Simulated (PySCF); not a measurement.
Al(Me)(Et)(OH) (C3H9AlO), SMILES [CH3][Al]([OH])[CH2]C. Atoms are numbered in the order given.

```xyz
14

Al     0.2965     0.2668     0.3516
C      1.5762     0.2643     1.8205
H      2.5066    -0.2691     1.5577
H      1.1727    -0.2492     2.7112
H      1.8518     1.2870     2.1249
C     -0.3816    -1.3569    -0.5270
C     -1.3961    -1.1491    -1.6587
H     -0.8125    -2.0126     0.2560
H      0.4910    -1.9312    -0.8981
H     -0.9765    -0.5417    -2.4789
H     -2.3014    -0.6254    -1.3067
H     -1.7335    -2.0993    -2.1079
O     -0.2459     1.8079    -0.1699
H     -0.8770     1.9598    -0.8787
```

Geometry optimised at r2SCAN-D4/def2-SVP. The structure was generated by enumeration; whether it is a known compound was not checked. The values are those of a single conformer.

Level of theory: PBE0/def2-TZVP (PySCF).

ESP charges are fitted to the potential on shells at 1.4 to 2.0 van der Waals radii. Atomic charges (e):

| atom | meta-Löwdin | ESP fit | IAO | Mulliken | Löwdin |
|---|---|---|---|---|---|
| Al1 | 1.01 | 1.02 | 1.19 | 0.63 | 0.14 |
| C2 | -0.67 | -0.90 | -0.83 | -0.62 | -0.49 |
| H3 | 0.13 | 0.17 | 0.16 | 0.14 | 0.14 |
| H4 | 0.13 | 0.17 | 0.16 | 0.14 | 0.14 |
| H5 | 0.13 | 0.23 | 0.16 | 0.15 | 0.14 |
| C6 | -0.51 | -0.38 | -0.65 | -0.43 | -0.43 |
| C7 | -0.32 | -0.10 | -0.41 | -0.39 | -0.34 |
| H8 | 0.12 | 0.06 | 0.15 | 0.13 | 0.15 |
| H9 | 0.12 | 0.06 | 0.14 | 0.12 | 0.15 |
| H10 | 0.10 | 0.02 | 0.13 | 0.12 | 0.12 |
| H11 | 0.10 | 0.02 | 0.13 | 0.12 | 0.12 |
| H12 | 0.11 | 0.06 | 0.14 | 0.13 | 0.12 |
| O13 | -0.78 | -0.82 | -0.83 | -0.56 | -0.13 |
| H14 | 0.34 | 0.40 | 0.36 | 0.31 | 0.18 |
